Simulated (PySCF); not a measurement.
Bonds (- single, = double, # triple, : aromatic): C1#C2 1.196 Å, C2-C3 1.455 Å, C3-N4 1.452 Å, N4:C5 1.362 Å, C5:C6 1.362 Å, C6:N7 1.361 Å, N7:C8 1.331 Å, C8:N4 1.326 Å. C1 carries H9; C3 carries H10, H11; C5 carries H12; C6 carries H13; N7 carries H14; C8 carries H15. Formal charges: N4 +1.

Total charge +1.

Geometry: GFN2-xTB; GIAO shifts from PySCF 2.14.0 with density-fitted response routines, gas phase, non-relativistic, averaged over equivalent atoms.

At PBE0/ANO-RCC-VDZP (147 basis functions, roughly 100 core-seconds):
```csv
atoms,δ (ppm)
C8,133.0
C5,125.9
C6,123.0
C1,83.9
C2,71.0
C3,40.1
N4,220.8
N7,192.4
H14,10.36
H15,8.40
H13,7.98
H12,7.96
H10/H11,5.34
H9,3.43
```

References, each an isolated molecule treated in the same way: 13C (190.39 ppm), 1H (31.76 ppm) against TMS; NH3 for 15N (274.18 ppm).

Q: Predict the values at PBE0/pcSseg-1 on the same geometry.

A: 
```
  atoms  δ at PBE0/pcSseg-1  change
     C8               138.3    +5.3
     C5               131.4    +5.5
     C6               128.5    +5.5
     C1                92.5    +8.6
     C2                76.6    +5.6
     C3                42.4    +2.3
     N4               220.4    -0.4
     N7               193.7    +1.3
    H14                9.82   -0.54
    H15                8.13   -0.27
    H13                7.77   -0.21
    H12                7.74   -0.22
H10/H11                5.28   -0.06
     H9                2.73   -0.70
```

Scale: 13C (186.93 ppm), 1H (31.72 ppm) against TMS; 15N (267.73 ppm) vs NH3 (reference shieldings calculated alike).

The largest change is at C1 (terminal alkyne carbon). Cost: 171 basis functions, about 80 core-seconds. The order of the carbon signals is the same at both levels.

Experimental scales use liquid or dissolved standards, which lie at an offset from isolated NH3 (liquid NH3: subtract about 20 ppm). Unscaled 15N shifts of sp2 nitrogen come out 20 to 40 ppm too high even then.
